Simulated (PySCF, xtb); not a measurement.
In(Cl)3(NH3) (Cl3H3InN), SMILES N.[Cl][In]([Cl])[Cl] (of its parts, which are bonded in the computed structure), neutral, multiplicity 1.

Harmonic wavenumbers (cm⁻¹) from GFN2-xTB run with xtb 6.7.1 at its own minimum, in rising order: 14, 65, 66, 81, 81, 88, 233, 268, 310, 310, 394, 395, 1154, 1482, 1482, 3379, 3397, 3399.

Problem. What does B3LYP-D3(BJ)/def2-SVP (PySCF) give at its own minimum? (An estimate is asked for; the answer gives what the named calculation found.)

Solution. 72, 73, 92, 92, 106, 147, 325, 342, 372, 372, 589, 589, 1162, 1617, 1617, 3450, 3578, 3578. Paired by order, the mean absolute difference is 87 cm⁻¹ and the zero-point energies are 23.7 and 26.0 kcal/mol.
